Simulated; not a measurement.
Question: Method: scalar-relativistic Kohn-Sham, PBE, spin-polarised, spherical densities, finite nucleus; open shells are filled with parallel spins first (spin-orbit coupling, left out, can overturn this in heavy ions); Fermi nuclear charge, rms radius of each element as measured or else 0.836 A^(1/3) + 0.57 fm; computed with a radial shooting solver on a logarithmic mesh with Libxc functionals. Response by self-consistent Sternheimer equations with the Hartree and adiabatic LDA kernel, the relativistic mass of each level held fixed and spin-orbit coupling left out. For heavy and open-shell atoms this level of theory can miss by tens of per cent. Estimate the static dipole polarisabilities of S+ ([Ne] 3s2 3p3) and Md ([Rn] 5f13 7s2) and the C6 coefficients of the three pairs.

Answer: alpha = 10.91 and 113.3 bohr^3; C6 = 53.52 (S+-S+), 250.8 (S+-Md), 1558 (Md-Md) hartree bohr^6.

Time and hardware: of two timed runs behind this, the shorter needed 0.51 s of wall time and the longer 2.7 s, on one thread (processor not recorded).
